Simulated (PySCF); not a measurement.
## Bond energies at PBE0/def2-TZVPP beside a composite method

PySCF, lowest determinants of a PBE0 search. The composite is CCSD(T) extrapolated to the basis-set limit from two correlation-consistent sets, with core-valence (CV) and scalar-relativistic (SR) terms as its label shows; it has no spin–orbit coupling and nothing beyond (T).

| species | state (unpaired electrons) | De PBE0 (eV) | De composite (eV) | composite | dissociates to |
| --- | --- | --- | --- | --- | --- |
| TeC | singlet (closed shell) | 4.70 | 4.99 | CCSD(T)/CBS(TQ)+CV | Te + C |
| CF | doublet (π ↑) | 5.84 | 5.73 | CCSD(T)/CBS(TQ)+CV+SR | C + F |
| CaF | doublet (σ ↑) | 5.54 | 5.51 | CCSD(T)/CBS(DT)+CV | Ca + F |
| InP | triplet (π ↑↑) | 1.98 | 1.87 | CCSD(T)/CBS(DT) | In + P |
| InCl | singlet (closed shell) | 4.58 | 4.61 | CCSD(T)/CBS(DT)+CV | In + Cl |
| AtI | singlet (closed shell) | 1.94 | 1.91 | CCSD(T)/CBS(TQ) | At + I |
| AgF | singlet (closed shell) | 3.22 | 3.48 | CCSD(T)/CBS(TQ)+CV | Ag (4d10 5s1) + F |
| TlF | singlet (closed shell) | 5.03 | 5.24 | CCSD(T)/CBS(DT)+CV | Tl + F |

Question: Does PBE0 bind more or less than the composite, by how much on average, and where is the difference largest?

Answer: PBE0/def2-TZVPP binds less on average, method and basis taken together: the mean signed difference is -0.06 eV and the mean absolute one 0.13 eV; it is largest for TeC (-0.29 eV).

The molecules are drawn from runs that passed checks on state, spin purity and fit, so the hardest cases are missing and the errors look smaller than over all diatomics.

Correlated steps freeze the inner cores (2 to 18 orbitals); shallow outer-core shells are correlated. Spin–orbit coupling is left out, which matters for elements this heavy, above all for dissociation energies. Where the molecule has an RHF reference, its open-shell atoms are computed with UHF. The CCSD T1 diagnostic is raised in AgF, TeC, a sign that a single reference may not be enough there. States were picked by a PBE0 search and need not be the measured ground states.
